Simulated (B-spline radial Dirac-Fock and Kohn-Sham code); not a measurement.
## Auger parameter of actinium: the L3 level and its strongest L3-MM line

The computed values come from an atomic code on a B-spline grid: Dirac-Fock ΔSCF + Breit + QED. The modified Auger parameter α′ is the binding energy plus the kinetic energy of the Auger electron; it does not depend on the energy zero. For free ions it tends to fall with charge, since less charge screens the final holes.

```
            species           configuration  binding 2p3/2 (eV)  Auger line  kinetic (eV)  α′ (eV)
                 Ac            [Rn] 6d1 7s2             15877.5    M4M5 J=4        9166.7  25044.2
                 Ac        [Rn] 5f1 6d1 7s1             15874.3    M4M5 J=4        9174.6  25048.8
                 Ac            [Rn] 5f2 6d1             15872.4    M4M5 J=4        9181.3  25053.7
                Ac⁺                [Rn] 7s2             15885.6    M4M5 J=4        9157.0  25042.6
               Ac²⁺                [Rn] 7s1             15893.0    M4M5 J=4        9148.6  25041.6
               Ac³⁺  [Xe] 4f14 5d10 6s2 6p6             15901.1    M4M5 J=4        9139.7  25040.8
  Ac³⁺ (Watson 2 Å)  [Xe] 4f14 5d10 6s2 6p6             15879.6    M4M5 J=4        9161.2  25040.8
Ac³⁺ (Watson 2.4 Å)  [Xe] 4f14 5d10 6s2 6p6             15883.1    M4M5 J=4        9157.7  25040.8
               Ac⁴⁺  [Xe] 4f14 5d10 6s2 6p5             15915.2    M4M5 J=4        9124.8  25039.9
               Ac⁵⁺  [Xe] 4f14 5d10 6s2 6p4             15930.0    M4M5 J=4        9109.2  25039.2
               Ac⁶⁺  [Xe] 4f14 5d10 6s2 6p3             15945.5    M4M5 J=4        9093.1  25038.5
               Ac⁷⁺  [Xe] 4f14 5d10 6s2 6p2             15961.6    M4M5 J=4        9076.3  25037.9
               Ac⁸⁺  [Xe] 4f14 5d10 6s2 6p1             15978.5    M4M5 J=4        9059.0  25037.4
```

Run times: 5 of the runs behind this needed 46 s to 1.7 min of wall time each (median 70 s), on one thread of various Arm Neoverse and Intel Xeon processors. The hosts were shared, so the times are rough.
